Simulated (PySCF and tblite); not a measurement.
Values are calculated unless marked as measured or tabulated.
## Dynamics report: rotation

System: cyclopropylboronic acid, C3H7BO2, numbered as in [OH:1][B:2]([OH:3])[CH:4]1[CH2:5][CH2:6]1.

Motion: rotation about the B2–O3 bond (torsion O1–B2–O3–H from 0° to 180°, rising). Level: BHandHLYP/pcSseg-1 + D3(BJ), IEF-PCM methanol on GFN2-xTB stationary points, with GFN2-xTB thermal terms. Rates follow Eyring's equation with the number of equivalent paths and no tunnelling. (PySCF 2.14 with density fitting, tblite 0.8.)

```csv
point,symmetry,E(GFN2) kcal/mol,E(DFT) kcal/mol,ZPE change kcal/mol,lowest mode cm⁻¹,dipole D
start,Cs,0.0,0.0,0.00,47,1.87
saddle,C1,11.7,8.6,-1.24,627i,2.70
end,Cs,3.8,0.9,-0.09,58,3.58
```

```json
{"Electronic barrier": "8.6 kcal/mol", "Barrier with zero-point energy": "7.4 kcal/mol", "ΔH‡ (298 K)": "7.3 kcal/mol", "ΔS‡ (298 K, symmetry apart)": "-0.3 cal/(mol K)", "Paths": "2 equivalent paths", "End point": "a different minimum", "Mean lifetime of the start against this motion at 298 K": "22 ns", "Cost": "35 s on 1 thread of Arm Neoverse V2, on a host shared with other jobs (rough), peak memory 0.72 GiB, launched as `OMP_NUM_THREADS=1 python ens_run.py task.json out`"}
```

```tsv
T/K	ΔG‡ kcal/mol	k s⁻¹	ΔG kcal/mol	k back s⁻¹
200	7.4	7×10⁴	0.9	6.1×10⁵
250	7.4	3.5×10⁶	0.9	2×10⁷
298	7.4	4.6×10⁷	0.9	2×10⁸
350	7.4	3.4×10⁸	0.9	1.2×10⁹
400	7.5	1.4×10⁹	0.9	4.3×10⁹
```

ΔG and ΔG‡ leave out symmetry numbers and mirror images; rates count paths: 2 out, 2 back.
